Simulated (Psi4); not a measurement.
Cl4OW, charge -1, doublet, at a GFN2-xTB geometry (such geometries of metal compounds can be far from the true shape) (the multiplicity is a formal guess) (core potentials on W) (a gas-phase anion, which may not be bound at this level).

Input for Psi4:
```
memory 2 GB

molecule mol {
-1 2
W     0.215629   -0.066273   -0.117964
O     1.640829   -0.504306   -0.897651
Cl    0.445707   -0.516322    2.168240
Cl   -1.280555    0.772912   -1.711518
Cl   -1.237816   -1.898658   -0.080165
Cl    0.361891    2.167873    0.559359
}

set {
  basis def2-tzvpp
  reference uks
}

energy('blyp')
print_variables()
```

**Question.** Predict the <S^2> from BLYP/def2-TZVPP (Psi4 1.11).

**Answer.** 0.753

**Question.** Give the nuclear repulsion energy at the level BLYP/def2-TZVPP.

**Answer.** 602.3234 Eh

**Question.** Predict the number of basis functions from BLYP/def2-TZVPP.

**Answer.** 255

**Question.** Predict the total energy from BLYP/def2-TZVPP.

**Answer.** -1983.5596 Eh

A gas-phase anion may not be bound at this level; its values then depend on the basis.

These values belong to the state on which the SCF converged, which isn't shown to be the lowest.

**Question.** Roughly what does it cost on one core?

**Answer.** around 18 core-seconds (rough).
